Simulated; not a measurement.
Trial structure: GeF3Cl, start shape: trigonal monopyramidal, Cl at the apex.

```xyz
5

Ge     0.0000     0.0000    -0.4560
Cl     0.0000     0.0000     1.8241
F      1.8179     0.0000    -0.4560
F     -0.9089     1.5743    -0.4560
F     -0.9089    -1.5743    -0.4560
```
Charge 0, spin multiplicity 1.

Method: PBE0-D3(BJ)/def2-TZVP, restricted.

After 7 energy evaluations the energy has fallen by 2.50 eV and the intended bonds are there, in a shape that is tetrahedral. The end point (C3v): minimum.

Final geometry:
```xyz
5

Ge     0.0000     0.0000    -0.0485
Cl     0.0000     0.0000     2.0378
F      1.5833     0.0000    -0.6631
F     -0.7916     1.3712    -0.6631
F     -0.7916    -1.3712    -0.6631
```

Bonds are judged by distance (1.2 times the sum of covalent radii, 1.32 for bridging hydrogen, 1.5 where pieces are held stiffly; atoms across a flat four-ring of two O, N, S or halogen bridges, and doubly bridged s-block atoms, are not joined).

The first relaxation and Hessian took roughly 2.5 core-minutes.
